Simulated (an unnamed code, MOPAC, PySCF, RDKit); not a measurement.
Noncovalent pair: GeH4 (SMILES [GeH4]) (first 5 atoms) with H4OSi (SMILES O[SiH3]); geometry from B3LYP-D3(BJ)/def2-TZVP, rigid monomers moved along the line of their centres of mass till Ge1···O6 is 2.93 Å.
(charge 0, multiplicity 1):
```xyz
11

Ge     0.39343    -0.39215     0.44314
H     -0.90285    -1.19268     0.62537
H      1.37108    -0.70008     1.58413
H      0.08432     1.11010     0.40105
H      1.04381    -0.80140    -0.89261
O     -0.85355     0.38016     2.98432
Si    -0.08015     0.26444     4.44260
H     -1.75548     0.70817     2.96319
H      0.03049     1.58800     5.10352
H      1.26289    -0.26467     4.14035
H     -0.79447    -0.65387     5.36309
```

Monomers are frozen at their geometry in the pair; levels with a basis set take the counterpoise correction. Rows marked so take none. RDKit's UFF carries no charges.

Cores are frozen in the correlated methods. Filled d and f shells under p-block atoms count as core. CBS(a, b) extrapolates the correlation energy as X⁻³ and adds the Hartree–Fock energy of set b. Rows in 6-31G* carry no dispersion term and start afresh at each structure (6-31G* with six Cartesian d functions); the Pople sets are all-electron and without relativity. The state reached by PM7 isn't checked; PM7 holds dispersion and hydrogen-bond terms.

The values were computed with the unnamed code; MOPAC for PM7 (differences of heats of formation); PySCF for 6-31G* rows, the dispersion terms; RDKit for the force fields. Each number belongs to the level named beside it.

```csv
level,interaction energy (meV)
UFF,64.6
PM7,-95.8
r2SCAN-D4/def2-TZVPPD,-28.7
B3LYP/6-31G* (no counterpoise),5.9
M06-2X/6-31G* (no counterpoise),-137.5
wB97X-V/def2-TZVPPD,-35.1
"MP2/CBS(def2-SVPD, def2-TZVPPD)",-24.5
SCS-MP2/def2-TZVPPD,…
"MP2/CBS(def2-SVPD, def2-TZVPPD) + ΔCCSD(T)/def2-SVPD",-28.1
```

What belongs in the gaps?


- SCS-MP2/def2-TZVPPD, interaction energy (meV): 9.6
